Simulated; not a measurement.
Question: Isoelectronic series with 15 electrons, each ion in its NIST ground configuration. Calculated with a radial shooting solver on a logarithmic mesh with Libxc functionals: Dirac Kohn-Sham, BLYP, spin-unpolarised, spherical densities, finite nucleus; open shells fill j = l - 1/2 first; Fermi nuclear charge, rms radius of each element as measured or else 0.836 A^(1/3) + 0.57 fm. Total energies (hartree) and mean radii <r> (bohr) (* marks an orbital that is empty in some or all of the ions):

ion    configuration  E (hartree)   3d3/2*   3p3/2    3p1/2
Lr88+   [Ne] 3s2 3p3  -26658.7592   0.1057  0.1250   0.1075
Db90+   [Ne] 3s2 3p3  -27971.6988   0.1032  0.1221   0.1041
Mt94+   [Ne] 3s2 3p3  -30764.5888  0.09845  0.1167  0.09759

Estimate the row of Bh92+ ([Ne] 3s2 3p3).

Answer: E (hartree) -29339.3604; 3d3/2* 0.1008; 3p3/2 0.1194; 3p1/2 0.1008.

Cost: 4 timed runs behind this needed 0.06 s of wall time each, on one thread (processor not recorded).
